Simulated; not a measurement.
Relaxation of C5H11Si (intended: SMILES C=[C][Si](C)(C)C; reference geometry (rough xTB geometry)). Method: PBE-D3(BJ)/def2-TZVP, unrestricted.

Input:
```yaml
crystal:
  periodic: [false, false, false]
  atoms:
    - { symbol: C, position_ang: [2.1673, 1.8793, -0.3347] }
    - { symbol: C, position_ang: [1.0515, 1.2497, -0.1706] }
    - { symbol: Si, position_ang: [-0.1863, -0.0928, 0.0288] }
    - { symbol: C, position_ang: [-0.6155, -0.2283, 1.8812] }
    - { symbol: C, position_ang: [-1.7381, 0.3716, -0.9805] }
    - { symbol: C, position_ang: [0.4611, -1.783, -0.606] }
    - { symbol: H, position_ang: [2.2304, 2.9634, -0.3647] }
    - { symbol: H, position_ang: [3.131, 1.3856, -0.4609] }
    - { symbol: H, position_ang: [-1.2532, -1.0852, 2.077] }
    - { symbol: H, position_ang: [-1.1385, 0.6569, 2.2286] }
    - { symbol: H, position_ang: [0.2787, -0.3393, 2.4857] }
    - { symbol: H, position_ang: [-2.1678, 1.3065, -0.6344] }
    - { symbol: H, position_ang: [-1.498, 0.4913, -2.0327] }
    - { symbol: H, position_ang: [-2.5062, -0.3925, -0.9038] }
    - { symbol: H, position_ang: [1.4427, -2.0058, -0.199] }
    - { symbol: H, position_ang: [-0.2048, -2.5945, -0.3255] }
    - { symbol: H, position_ang: [0.5458, -1.7831, -1.6886] }
basis:
  gaussian: { orbitals: def2-TZVP }
hamiltonian:
  xc: pbe
  dispersion: d3bj
magnetization:
  spin_polarized: true
  initial_magnetization: 1
relax:
  f_tol: 0.004
  max_steps: 150
  escape_saddle: false
```

Output:

```
[...]
integrals: 0.22 GiB planned
1636 factors; their error is unknown
mean field: 1.77 GiB planned
mean field -13231.15736557 eV, -486.2360647841 hartree, gradient 6.4e-5 eV, S^2 0.757308; 0 other end points of the search recorded, 0 dependent functions left out
the calculation of the forces begins
reference -13231.15741932 eV, -486.2360667594 hartree; 28, 27 occupied and 230, 231 virtual orbitals, 1636 factors
relax step   6: F+E_penalty+E_count = -13231.54892958 eV  Δ(F+E_penalty+E_count) = +1.688e-1 eV  max|allowed force component| = 1.400e0 eV/Å  Δτ_max = 0.1500 Å  (36 SCF iters, rejected (line search))
these checks for a lower state are left out or cut short: starts, cluster_reference, orbital_swaps, neighbouring_geometries, increment
integrals: 0.22 GiB planned
1636 factors; their error is unknown
mean field: 1.77 GiB planned
mean field -13231.32993357 eV, -486.2424065413 hartree, gradient 1.0e-5 eV, S^2 0.756835; 0 other end points of the search recorded, 0 dependent functions left out
the calculation of the forces begins
reference -13231.32998758 eV, -486.2424085259 hartree; 28, 27 occupied and 230, 231 virtual orbitals, 1636 factors
relax step   7: F+E_penalty+E_count = -13231.71838434 eV  Δ(F+E_penalty+E_count) = -6.909e-4 eV  max|allowed force component| = 4.148e-3 eV/Å  Δτ_max = 0.0470 Å  (36 SCF iters, accepted)
these checks for a lower state are left out or cut short: starts, cluster_reference, orbital_swaps, neighbouring_geometries, increment
integrals: 0.22 GiB planned
1636 factors; their error is unknown
mean field: 1.77 GiB planned
mean field evaluation 64: about -13231.3532 eV, gradient 1.8e0 eV
mean field -13231.33024971 eV, -486.2424181591 hartree, gradient 1.3e-5 eV, S^2 0.756846; 0 other end points of the search recorded, 0 dependent functions left out
the calculation of the forces begins
reference -13231.33030373 eV, -486.2424201444 hartree; 28, 27 occupied and 230, 231 virtual orbitals, 1636 factors
relax step   8: F+E_penalty+E_count = -13231.71860005 eV  Δ(F+E_penalty+E_count) = -2.157e-4 eV  max|allowed force component| = 3.423e-2 eV/Å  Δτ_max = 0.0733 Å  (37 SCF iters, accepted)
these checks for a lower state are left out or cut short: starts, cluster_reference, orbital_swaps, neighbouring_geometries, increment
integrals: 0.22 GiB planned
1636 factors; their error is unknown
mean field: 1.77 GiB planned
mean field -13231.32870492 eV, -486.2423613891 hartree, gradient 1.9e-5 eV, S^2 0.756844; 0 other end points of the search recorded, 0 dependent functions left out
the calculation of the forces begins
reference -13231.32875891 eV, -486.2423633731 hartree; 28, 27 occupied and 230, 231 virtual orbitals, 1636 factors
relax step   9: F+E_penalty+E_count = -13231.71723808 eV  Δ(F+E_penalty+E_count) = +1.362e-3 eV  max|allowed force component| = 1.030e-1 eV/Å  Δτ_max = 0.0345 Å  (37 SCF iters, rejected (line search))
these checks for a lower state are left out or cut short: starts, cluster_reference, orbital_swaps, neighbouring_geometries, increment
integrals: 0.22 GiB planned
1636 factors; their error is unknown
mean field: 1.77 GiB planned
mean field -13231.33045173 eV, -486.2424255832 hartree, gradient 2.1e-5 eV, S^2 0.756827; 0 other end points of the search recorded, 0 dependent functions left out
the calculation of the forces begins
reference -13231.33050572 eV, -486.2424275672 hartree; 28, 27 occupied and 230, 231 virtual orbitals, 1636 factors
relax step  10: F+E_penalty+E_count = -13231.71885916 eV  Δ(F+E_penalty+E_count) = -2.591e-4 eV  max|allowed force component| = 5.054e-3 eV/Å  Δτ_max = 0.0147 Å  (36 SCF iters, accepted)
these checks for a lower state are left out or cut short: starts, cluster_reference, orbital_swaps, neighbouring_geometries, increment
integrals: 0.22 GiB planned
1636 factors; their error is unknown
mean field: 1.77 GiB planned
mean field -13231.33048740 eV, -486.2424268940 hartree, gradient 1.9e-5 eV, S^2 0.756829; 0 other end points of the search recorded, 0 dependent functions left out
the calculation of the forces begins
reference -13231.33054137 eV, -486.2424288775 hartree; 28, 27 occupied and 230, 231 virtual orbitals, 1636 factors
relax step  11: F+E_penalty+E_count = -13231.71889440 eV  Δ(F+E_penalty+E_count) = -3.524e-5 eV  max|allowed force component| = 1.004e-3 eV/Å  Δτ_max = 0.0124 Å  (37 SCF iters, accepted)
these checks for a lower state are left out or cut short: starts, cluster_reference, orbital_swaps, neighbouring_geometries, increment
integrals: 0.22 GiB planned
1636 factors; their error is unknown
mean field: 1.77 GiB planned
mean field evaluation 96: about -13231.3305 eV, gradient 3.6e-3 eV
mean field -13231.33051090 eV, -486.2424277577 hartree, gradient 2.5e-5 eV, S^2 0.756831; 0 other end points of the search recorded, 0 dependent functions left out
the calculation of the forces begins
reference -13231.33056485 eV, -486.2424297404 hartree; 28, 27 occupied and 230, 231 virtual orbitals, 1636 factors
relax step  12: F+E_penalty+E_count = -13231.71892358 eV  Δ(F+E_penalty+E_count) = -2.917e-5 eV  max|allowed force component| = 8.348e-3 eV/Å  Δτ_max = 0.0285 Å  (36 SCF iters, accepted)
these checks for a lower state are left out or cut short: starts, cluster_reference, orbital_swaps, neighbouring_geometries, increment
integrals: 0.22 GiB planned
1636 factors; their error is unknown
mean field: 1.77 GiB planned
mean field -13231.33052000 eV, -486.2424280920 hartree, gradient 2.1e-5 eV, S^2 0.756830; 0 other end points of the search recorded, 0 dependent functions left out
the calculation of the forces begins
reference -13231.33057395 eV, -486.2424300747 hartree; 28, 27 occupied and 230, 231 virtual orbitals, 1636 factors
relax step  13: F+E_penalty+E_count = -13231.71892844 eV  Δ(F+E_penalty+E_count) = -4.867e-6 eV  max|allowed force component| = 5.146e-3 eV/Å  Δτ_max = 0.0018 Å  (27 SCF iters, accepted)
these checks for a lower state are left out or cut short: starts, cluster_reference, orbital_swaps, neighbouring_geometries, increment
integrals: 0.22 GiB planned
1636 factors; their error is unknown
mean field: 1.77 GiB planned
mean field -13231.33051822 eV, -486.2424280267 hartree, gradient 1.5e-5 eV, S^2 0.756828; 0 other end points of the search recorded, 0 dependent functions left out
the calculation of the forces begins
reference -13231.33057217 eV, -486.2424300094 hartree; 28, 27 occupied and 230, 231 virtual orbitals, 1636 factors
relax step  14: F+E_penalty+E_count = -13231.71893277 eV  Δ(F+E_penalty+E_count) = -4.331e-6 eV  max|allowed force component| = 2.487e-3 eV/Å  Δτ_max = 0.0058 Å  (30 SCF iters, accepted)
integrals: 0.22 GiB planned
1636 factors; their error is unknown
mean field: 1.77 GiB planned
mean field evaluation 128: about -13231.3305 eV, gradient 4.2e-3 eV
mean field -13231.33051822 eV, -486.2424280267 hartree, gradient 2.7e-5 eV, S^2 0.756828; 1 other end points of the search recorded, 0 dependent functions left out
the calculation of the forces begins
reference -13231.33057217 eV, -486.2424300094 hartree; 28, 27 occupied and 230, 231 virtual orbitals, 1636 factors
Total energy: -13231.71898672 eV, -486.2567039808 hartree
Atom 0 at     2.145776     1.886615    -0.403772 Å, force     0.001160     0.002487    -0.001843 eV/Å
Atom 1 at     1.050088     1.220918    -0.135012 Å, force    -0.001300    -0.001946     0.001959 eV/Å
Atom 2 at    -0.200801    -0.104276     0.053091 Å, force    -0.001320     0.000339    -0.001488 eV/Å
Atom 3 at    -0.642710    -0.244818     1.878014 Å, force     0.000264     0.000111    -0.001260 eV/Å
Atom 4 at    -1.715295     0.364014    -0.963043 Å, force     0.001235     0.000285     0.000288 eV/Å
Atom 5 at     0.489271    -1.752649    -0.561117 Å, force    -0.001036     0.001448     0.000961 eV/Å
Atom 6 at     2.250891     2.965726    -0.214416 Å, force     0.000545    -0.000692     0.000042 eV/Å
Atom 7 at     3.038978     1.408264    -0.839786 Å, force    -0.000233     0.000004     0.000562 eV/Å
Atom 8 at    -1.390286    -1.037893     2.031691 Å, force     0.000031    -0.000763    -0.000053 eV/Å
Atom 9 at    -1.060651     0.698037     2.257987 Å, force     0.000068     0.000683     0.000156 eV/Å
Atom 10 at     0.243681    -0.491144     2.479976 Å, force     0.000205    -0.000111     0.000818 eV/Å
Atom 11 at    -2.147421     1.313017    -0.615603 Å, force    -0.000201     0.000146     0.000322 eV/Å
Atom 12 at    -1.457070     0.476758    -2.025763 Å, force     0.000033    -0.000268    -0.000197 eV/Å
Atom 13 at    -2.488163    -0.415342    -0.880954 Å, force    -0.000432    -0.000262     0.000047 eV/Å
Atom 14 at     1.382210    -2.045130     0.009526 Å, force     0.000928    -0.000619     0.000152 eV/Å
Atom 15 at    -0.264362    -2.547621    -0.447446 Å, force    -0.000654    -0.001243     0.000494 eV/Å
Atom 16 at     0.765962    -1.694676    -1.623472 Å, force     0.000707     0.000400    -0.000959 eV/Å
Dipole moment:    -0.015131    -0.087760    -0.012767 e Å
```

Vibrations at the relaxed geometry, end of the output:

```
Atom 10 at     0.243681    -0.491144     2.479976 Å, force     0.000178    -0.000101     0.000779 eV/Å
Atom 11 at    -2.147421     1.313017    -0.615603 Å, force    -0.000203     0.000125     0.000322 eV/Å
Atom 12 at    -1.457070     0.476758    -2.025764 Å, force     0.000006    -0.000239    -0.000186 eV/Å
Atom 13 at    -2.488163    -0.415342    -0.880954 Å, force    -0.000449    -0.000273     0.000068 eV/Å
Atom 14 at     1.382210    -2.045130     0.009526 Å, force     0.000948    -0.000609     0.000183 eV/Å
Atom 15 at    -0.264362    -2.547621    -0.447446 Å, force    -0.000617    -0.001344     0.000433 eV/Å
Atom 16 at     0.765962    -1.694676    -1.623472 Å, force     0.000717     0.000333    -0.000941 eV/Å
Dipole moment:    -0.015133    -0.087761    -0.012766 e Å
Vibrations: 65.39 74.70 138.15 145.77 156.27 167.95 186.96 195.92 216.05 257.51 360.97 536.22 633.77 662.08 670.41 680.24 734.23 749.24 830.90 833.79 848.40 876.27 901.53 1219.73 1225.75 1234.01 1358.97 1395.38 1402.47 1402.75 1409.09 1409.34 1421.65 1699.04 2947.39 2967.10 2971.53 2972.00 2999.35 3045.14 3049.80 3050.91 3058.34 3059.10 3059.55 cm⁻¹, zero-point energy 3.674959 eV
```

Outcome: the intended bonds are there; minimum. <S²> = 0.76. Bonds are judged by distance (1.2 times the sum of covalent radii, 1.32 for bridging hydrogen, 1.5 where pieces are held stiffly; atoms across a flat four-ring of two O, N, S or halogen bridges, and doubly bridged s-block atoms, are not joined).
